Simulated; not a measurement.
All-electron atom: Np2+ in [Rn] 5f4 7p1 (not the ground configuration).

Calculated with a radial shooting solver on a logarithmic mesh with Libxc functionals: Dirac Kohn-Sham, RPBE, spin-unpolarised, spherical densities, point nucleus; open shells fill j = l - 1/2 first.

Energy parts (eV):
total: -785849.33
kinetic: 970503.52
electron-nucleus: -2034127.56
Hartree: 291073.80
exchange-correlation: -13299.09

Orbitals (lengths in bohr, moments of r in powers of bohr; r(90%) holds 90 % of the orbital's charge):
| orbital | occ. | eigenvalue (eV) | <r^4> | <r^2> | <1/r> | r(90%) | small-component weight |
|---|---|---|---|---|---|---|---|
| 1s1/2 | 2 | -118957.9 | 1.843e-07 | 0.0002533 | 125.6 | 0.0249 | 1.31e-01 |
| 2s1/2 | 2 | -22319.88 | 0.00002489 | 0.003728 | 31.79 | 0.0880 | 3.09e-02 |
| 2p1/2 | 2 | -21521.86 | 0.00001422 | 0.002565 | 31.65 | 0.0762 | 3.10e-02 |
| 2p3/2 | 4 | -17479.95 | 0.00002735 | 0.003729 | 23.07 | 0.0899 | 2.61e-02 |
| 3s1/2 | 2 | -5665.995 | 0.0008851 | 0.02413 | 11.54 | 0.214 | 1.06e-02 |
| 3p1/2 | 2 | -5305.016 | 0.0007504 | 0.02167 | 11.43 | 0.206 | 1.06e-02 |
| 3p3/2 | 4 | -4370.949 | 0.001208 | 0.02778 | 9.158 | 0.232 | 9.13e-03 |
| 3d3/2 | 4 | -3805.274 | 0.0007628 | 0.02082 | 9.062 | 0.207 | 9.02e-03 |
| 3d5/2 | 6 | -3617.042 | 0.0008737 | 0.02244 | 8.610 | 0.214 | 8.66e-03 |
| 4s1/2 | 2 | -1465.290 | 0.01787 | 0.1117 | 4.945 | 0.450 | 3.87e-03 |
| 4p1/2 | 2 | -1302.435 | 0.01818 | 0.1113 | 4.829 | 0.453 | 3.77e-03 |
| 4p3/2 | 4 | -1057.600 | 0.02800 | 0.1386 | 4.049 | 0.504 | 3.21e-03 |
| 4d3/2 | 4 | -800.0330 | 0.02922 | 0.1377 | 3.870 | 0.512 | 3.00e-03 |
| 4d5/2 | 6 | -755.1852 | 0.03290 | 0.1463 | 3.712 | 0.527 | 2.86e-03 |
| 4f5/2 | 6 | -416.5668 | 0.03449 | 0.1392 | 3.449 | 0.534 | 2.52e-03 |
| 4f7/2 | 8 | -404.7703 | 0.03653 | 0.1434 | 3.389 | 0.542 | 2.47e-03 |
| 5s1/2 | 2 | -339.5808 | 0.3195 | 0.4775 | 2.199 | 0.922 | 1.25e-03 |
| 5p1/2 | 2 | -275.9881 | 0.3831 | 0.5182 | 2.085 | 0.967 | 1.16e-03 |
| 5p3/2 | 4 | -217.3781 | 0.5954 | 0.6455 | 1.796 | 1.08 | 9.65e-04 |
| 5d3/2 | 4 | -124.6395 | 1.004 | 0.8152 | 1.573 | 1.23 | 7.70e-04 |
| 5d5/2 | 6 | -115.9305 | 1.146 | 0.8700 | 1.514 | 1.27 | 7.28e-04 |
| 5f5/2 | 4 | -20.0395 | 10.35 | 2.227 | 0.9845 | 2.17 | 3.33e-04 |
| 5f7/2 | 0 | -19.0543 | 11.69 | 2.355 | 0.9592 | 2.23 | 3.18e-04 |
| 6s1/2 | 2 | -65.2494 | 7.569 | 2.303 | 0.9283 | 2.04 | 3.07e-04 |
| 6p1/2 | 2 | -46.7232 | 12.02 | 2.864 | 0.8245 | 2.29 | 2.46e-04 |
| 6p3/2 | 4 | -36.9556 | 20.35 | 3.716 | 0.7076 | 2.61 | 1.90e-04 |
| 7p1/2 | 1 | -12.2396 | 475.9 | 18.24 | 0.3103 | 5.77 | 4.07e-05 |
| 7p3/2 | 0 | -10.8523 | 715.5 | 22.54 | 0.2770 | 6.39 | 3.36e-05 |

The highest occupied level is 7p1/2 at -12.240 eV. The configuration is held as typed, so some empty levels lie below it. The density falls to 0.001 e/bohr^3 at r = 4.63 bohr. Summed over all electrons, <r^2> = 70.26 bohr^2, which gives a Langevin (diamagnetic) susceptibility term of -55.6 x 10^-6 cm^3/mol.

Run time: the calculation behind this took 0.23 s of wall time on one thread (processor not recorded).
